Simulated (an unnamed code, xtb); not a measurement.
# Relative energy of two structures of C2H7GaS2

We compare I, a singlet given by its coordinates, with II, `[CH3][Ga]([SH])[CH2]S`, a singlet. Both are isolated molecules in the gas phase, relaxed with PBE0-D3(BJ)/def2-SVP; the shapes shown needn't be the lowest conformers.

I (Å):

```yaml
atoms:
  - { symbol: C, position_ang: [-0.2384, 3.3516, 1.1084] }
  - { symbol: C, position_ang: [-0.7384, 0.3914, -0.4621] }
  - { symbol: Ga, position_ang: [-0.1920, 1.3919, 1.1721] }
  - { symbol: S, position_ang: [0.0163, -1.1791, -0.8034] }
  - { symbol: S, position_ang: [-2.4638, 0.3470, 0.2490] }
  - { symbol: H, position_ang: [0.7869, 3.7466, 1.0216] }
  - { symbol: H, position_ang: [-0.6783, 3.7673, 2.0269] }
  - { symbol: H, position_ang: [-0.8163, 3.7125, 0.2450] }
  - { symbol: H, position_ang: [0.1762, 0.4932, 2.4026] }
  - { symbol: H, position_ang: [-0.8227, 1.0330, -1.3506] }
  - { symbol: H, position_ang: [-0.8112, -1.6145, -1.7877] }
  - { symbol: H, position_ang: [-2.2356, -0.6979, 1.0774] }
```

Close contacts (Å): C1–Ga3 1.96, C2–Ga3 1.99, C2–S4 1.78, C2–S5 1.87, Ga3–S5 2.67, C1–H6 1.10, C1–H7 1.10, C1–H8 1.10, C2–H10 1.10, Ga3–H9 1.57, S4–H11 1.36, S5–H12 1.35.

II (Å):

| atom | x (Å) | y (Å) | z (Å) |
| --- | --- | --- | --- |
| C | -0.5363 | 2.5065 | -0.6875 |
| C | 1.3925 | -0.4025 | -0.6906 |
| Ga | -0.0565 | 0.7466 | -1.3954 |
| S | -1.2488 | -0.0318 | -3.0950 |
| S | 2.4123 | 0.4027 | 0.5842 |
| H | 0.3494 | 3.0107 | -0.2739 |
| H | -0.9884 | 3.1405 | -1.4633 |
| H | -1.2723 | 2.3908 | 0.1247 |
| H | -0.5928 | -1.2097 | -3.1807 |
| H | 1.0187 | -1.3801 | -0.3445 |
| H | 2.0851 | -0.6164 | -1.5213 |
| H | 1.4096 | 0.8025 | 1.3964 |

Question: Which of the two would you expect CCSD(T)/def2-SVP + ΔMP2/def2-TZVPP electronic energies to favour?

Answer: Structure II; the calculation gives E(II) − E(I) = −1.402 eV.

Level by level:

```
                             level              geometry  E(II) − E(I) (eV)  departure from the last row (eV)  job, with rough time for the two
                          GFN2-xTB              GFN2-xTB              −1.341                            +0.060                      optimisation
                         HF/STO-3G              GFN2-xTB              −0.842                            +0.560                 single point, 4 s
                r2SCAN-D4/def2-SVP              GFN2-xTB              −1.370                            +0.031                single point, 13 s
              PBE0-D3(BJ)/def2-SVP  PBE0-D3(BJ)/def2-SVP              −1.391                            +0.011             optimisation, 4.5 min
                       HF/def2-SVP  PBE0-D3(BJ)/def2-SVP              −1.650                            −0.248           part of the CCSD(T) run
                      MP2/def2-SVP  PBE0-D3(BJ)/def2-SVP              −1.426                            −0.024           part of the CCSD(T) run
                  CCSD(T)/def2-SVP  PBE0-D3(BJ)/def2-SVP              −1.413                            −0.012                      single point
CCSD(T)/def2-SVP + ΔMP2/def2-TZVPP  PBE0-D3(BJ)/def2-SVP              −1.402                                               single point, 2.8 min
```

None of the levels shown reverses the order. The largest departure from CCSD(T)/def2-SVP + ΔMP2/def2-TZVPP is that of HF/STO-3G, 0.560 eV. The last row adds to CCSD(T) the change of the MP2 difference between the two basis sets, here +0.012 eV.

With thermal terms from frequencies at re-optimised GFN2-xTB minima (ideal gas, soft modes damped towards free rotors, one conformer each, 298.15 K, 1 atm): the zero-point term adds +0.083 eV; ΔH is −1.301 and ΔG −1.353 eV.

The correlated steps freeze 21 core orbitals; the filled d shell of Ga is correlated, in a basis made for valence electrons. Codes used: unnamed code, xtb 6.7.1; the last row on 2 threads of AMD EPYC (Zen 3) on a shared host.
